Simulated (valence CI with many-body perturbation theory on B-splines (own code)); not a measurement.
Ds XCVIII: electric-dipole lines

Level of theory: relativistic CI+MBPT: three valence electrons over a frozen Dirac-Fock core [Ne], radial functions for each j: 11 s, 11 p, 10 d, 8 f, 5 g, 2 h, with the one-electron correlation potential Σ1, the two-electron term Σ2, the three-electron term Σ3, Breit, model QED; selected CI, second order for the rest, scaled by the run's own slope (own B-spline code, finite nucleus).

The last digits are not significant, and no measured levels were compared; by estimate large intervals hold to a few tenths of a per cent, small ones and those within an open d or f shell to about a per cent.

Lines 1 to 50 of 555 in falling wavelength, among levels below 10885 eV, chosen from the strongest by gf and those to the six lowest levels. Wavelengths and rates use the calculated energies. Electric multipoles are in the length gauge, E1 and E2 with the static RPA response of the core. Weak lines are less certain than strong ones. Lines between different terms over intervals too small for the method are left out, as are lines whose strength nearly cancels. The highest levels of a list are the least certain.

Levels are named by their leading jj configuration (3d3/2^4 stands for four electrons in 3d with j = 3/2), which in mixed levels can hold well under half, so a name can repeat and another be missing. Letters in brackets count levels of one name in rising energy.

| λ vac (Å) | Upper | Lower | A (s⁻¹) | S (a.u.) with core polarisation | S without |
| --- | --- | --- | --- | --- | --- |
| 72.21 | (3s^2 4f7/2) J=7/2 | (3s^2 4d5/2) J=5/2 | 4.78e+10 | 7.10e-02 | 7.11e-02 |
| 71.24 | (3s 3p1/2 4f7/2) J=9/2 | (3s 3p1/2 4d5/2) J=7/2 | 6.31e+10 | 1.13e-01 | 1.13e-01 |
| 70.67 | (3s 3p1/2 4f7/2) J=7/2 [a] | (3s 3p1/2 4d5/2) J=5/2 [a] | 6.12e+10 | 8.52e-02 | 8.53e-02 |
| 69.76 | (3s 3p1/2 4f7/2) J=7/2 [b] | (3s 3p1/2 4d5/2) J=5/2 [b] | 5.91e+10 | 7.92e-02 | 7.93e-02 |
| 46.67 | (3s 3p1/2 3p3/2) J=3/2 [a] | (3s^2 3p3/2) J=3/2 | 3.95e+09 | 7.92e-04 | 8.02e-04 |
| 43.85 | (3s 3p1/2 4f5/2) J=7/2 | (3s^2 4f5/2) J=5/2 | 2.15e+11 | 7.15e-02 | 7.18e-02 |
| 42.69 | (3s 3p1/2 3d3/2) J=3/2 [a] | (3s 3p1/2 3p3/2) J=3/2 [b] | 3.22e+09 | 4.94e-04 | 4.98e-04 |
| 42.30 | (3s 3p1/2 4f5/2) J=3/2 | (3s 3p1/2 4d3/2) J=1/2 | 1.31e+11 | 1.96e-02 | 1.95e-02 |
| 42.20 | (3s 3p1/2 4d5/2) J=7/2 | (3s^2 4d5/2) J=5/2 | 1.66e+11 | 4.92e-02 | 4.95e-02 |
| 42.05 | (3s 3p1/2 4f5/2) J=5/2 [a] | (3s 3p1/2 4d3/2) J=3/2 [a] | 2.65e+11 | 5.83e-02 | 5.83e-02 |
| 41.71 | (3s 3p1/2 3p3/2) J=5/2 | (3s^2 3p3/2) J=3/2 | 4.06e+10 | 8.72e-03 | 8.83e-03 |
| 41.48 | (3s 3p1/2 4f5/2) J=5/2 [b] | (3s 3p1/2 4d3/2) J=3/2 [b] | 2.33e+11 | 4.92e-02 | 4.93e-02 |
| 40.89 | (3s 3p1/2 4f5/2) J=7/2 | (3s 3p1/2 4d3/2) J=5/2 | 7.34e+10 | 1.98e-02 | 1.97e-02 |
| 40.69 | (3p1/2 3d5/2^2) J=9/2 | (3s 3d5/2^2) J=7/2 | 7.14e+10 | 2.37e-02 | 2.40e-02 |
| 40.28 | (3s^2 4f5/2) J=5/2 | (3s^2 4d3/2) J=3/2 | 3.30e+11 | 6.40e-02 | 6.42e-02 |
| 39.86 | (3s 3p1/2 4f5/2) J=5/2 [b] | (3s 3p1/2 4d3/2) J=5/2 | 1.01e+11 | 1.90e-02 | 1.91e-02 |
| 39.57 | (3s 3p1/2 3d3/2) J=3/2 [a] | (3s 3p1/2 3p3/2) J=5/2 | 3.65e+09 | 4.46e-04 | 4.52e-04 |
| 38.72 | (3s 3p1/2 3p3/2) J=3/2 [b] | (3s^2 3p3/2) J=3/2 | 6.55e+10 | 7.51e-03 | 7.60e-03 |
| 38.45 | (3p1/2^2 4d5/2) J=5/2 | (3s 3p1/2 4d5/2) J=3/2 | 4.47e+11 | 7.52e-02 | 7.55e-02 |
| 38.42 | (3s 3p1/2^2) J=1/2 | (3s^2 3p1/2) J=1/2 | 1.05e+11 | 5.86e-03 | 5.93e-03 |
| 38.15 | (3s 3p1/2 3d3/2) J=5/2 | (3s 3p1/2 3p3/2) J=3/2 [b] | 3.00e+10 | 4.93e-03 | 4.98e-03 |
| 37.62 | (3p1/2^2 3p3/2) J=3/2 | (3s 3p1/2 3p3/2) J=3/2 [b] | 9.34e+10 | 9.82e-03 | 9.93e-03 |
| 36.91 | (3p1/2 3d5/2^2) J=7/2 | (3s 3d5/2^2) J=9/2 | 9.84e+10 | 1.95e-02 | 1.98e-02 |
| 36.82 | (3p1/2 3d3/2 3d5/2) J=7/2 [b] | (3s 3d3/2 3d5/2) J=9/2 | 8.78e+10 | 1.73e-02 | 1.75e-02 |
| 36.47 | (3p1/2^2 4d5/2) J=5/2 | (3s 3p1/2 4d5/2) J=7/2 | 1.36e+11 | 1.95e-02 | 1.97e-02 |
| 35.94 | (3s 3p1/2 3d3/2) J=3/2 [a] | (3s 3p1/2 3p3/2) J=3/2 [a] | 2.30e+10 | 2.11e-03 | 2.13e-03 |
| 35.64 | (3s 3p1/2 3p3/2) J=1/2 | (3s^2 3p3/2) J=3/2 | 7.56e+10 | 3.38e-03 | 3.42e-03 |
| 35.64 | (3s 3p1/2 3d3/2) J=5/2 | (3s 3p1/2 3p3/2) J=5/2 | 2.15e+10 | 2.88e-03 | 2.90e-03 |
| 35.18 | (3p1/2^2 3p3/2) J=3/2 | (3s 3p1/2 3p3/2) J=5/2 | 1.37e+11 | 1.18e-02 | 1.19e-02 |
| 35.14 | (3s 3p1/2 4d5/2) J=5/2 [b] | (3s 3p1/2 4p3/2) J=3/2 [b] | 6.40e+11 | 8.23e-02 | 8.24e-02 |
| 35.13 | (3p1/2 3p3/2 3d5/2) J=7/2 [a] | (3s 3p3/2 3d5/2) J=9/2 | 1.14e+11 | 1.96e-02 | 1.98e-02 |
| 34.95 | (3s 3p1/2 4d5/2) J=5/2 [a] | (3s 3p1/2 4p3/2) J=3/2 [a] | 7.71e+11 | 9.74e-02 | 9.76e-02 |
| 34.89 | (3p1/2^2 3d5/2) J=5/2 | (3s 3p1/2 3d5/2) J=7/2 | 1.53e+11 | 1.93e-02 | 1.95e-02 |
| 34.65 | (3p1/2 3p3/2 3d5/2) J=9/2 | (3s 3p3/2 3d5/2) J=9/2 | 8.01e+10 | 1.64e-02 | 1.66e-02 |
| 34.55 | (3s^2 4d5/2) J=5/2 | (3s^2 4p3/2) J=3/2 | 8.76e+11 | 1.07e-01 | 1.07e-01 |
| 34.42 | (3s 3p1/2 4d5/2) J=7/2 | (3s 3p1/2 4p3/2) J=5/2 | 6.09e+11 | 9.81e-02 | 9.81e-02 |
| 34.28 | (3s 3p1/2 4d5/2) J=5/2 [b] | (3s 3p1/2 4p3/2) J=5/2 | 1.83e+11 | 2.18e-02 | 2.19e-02 |
| 33.82 | (3s 3p1/2 4d5/2) J=3/2 | (3s 3p1/2 4p3/2) J=1/2 | 6.72e+11 | 5.13e-02 | 5.15e-02 |
| 33.62 | (3s 3p1/2 4d5/2) J=3/2 | (3s 3p1/2 4p3/2) J=3/2 [b] | 3.30e+11 | 2.47e-02 | 2.49e-02 |
| 33.53 | (3p1/2^2 4d5/2) J=5/2 | (3p1/2^2 4p3/2) J=3/2 | 3.39e+11 | 3.79e-02 | 3.78e-02 |
| 32.94 | (3s 3p1/2 3d3/2) J=1/2 | (3s 3p1/2 3p3/2) J=3/2 [b] | 6.64e+09 | 2.34e-04 | 2.38e-04 |
| 32.28 | (3p1/2^2 3p3/2) J=3/2 | (3s 3p1/2 3p3/2) J=3/2 [a] | 2.12e+10 | 1.41e-03 | 1.42e-03 |
| 30.81 | (3s 3p1/2 3d3/2) J=3/2 [b] | (3s 3p1/2 3p3/2) J=3/2 [b] | 1.80e+09 | 1.04e-04 | 1.05e-04 |
| 29.15 | (3s 3p1/2 3d3/2) J=3/2 [b] | (3s 3p1/2 3p3/2) J=5/2 | 3.71e+10 | 1.81e-03 | 1.84e-03 |
| 28.77 | (3s 3p1/2 3d3/2) J=1/2 | (3s 3p1/2 3p3/2) J=3/2 [a] | 1.37e+10 | 3.21e-04 | 3.24e-04 |
| 15.56 | (3p1/2 3d5/2^2) J=9/2 | (3s 3d3/2 3d5/2) J=7/2 [b] | 5.20e+11 | 9.67e-03 | 9.74e-03 |
| 15.56 | (3p3/2 3d5/2^2) J=5/2 [a] | (3p3/2^2 3d5/2) J=3/2 | 7.64e+11 | 8.51e-03 | 8.58e-03 |
| 15.08 | (3s 3d5/2^2) J=5/2 | (3s 3p3/2 3d5/2) J=3/2 [b] | 7.16e+11 | 7.28e-03 | 7.34e-03 |
| 15.02 | (3s 3d5/2^2) J=9/2 | (3s 3p3/2 3d5/2) J=7/2 [b] | 6.29e+11 | 1.05e-02 | 1.06e-02 |
| 14.96 | (3p1/2 3d3/2 3d5/2) J=7/2 [b] | (3s 3d3/2^2) J=5/2 | 6.98e+11 | 9.23e-03 | 9.30e-03 |

A run of the calculation behind this took 82 s (wall time) on one thread of Arm Neoverse V1. The host was shared with other jobs, which can slow a run.
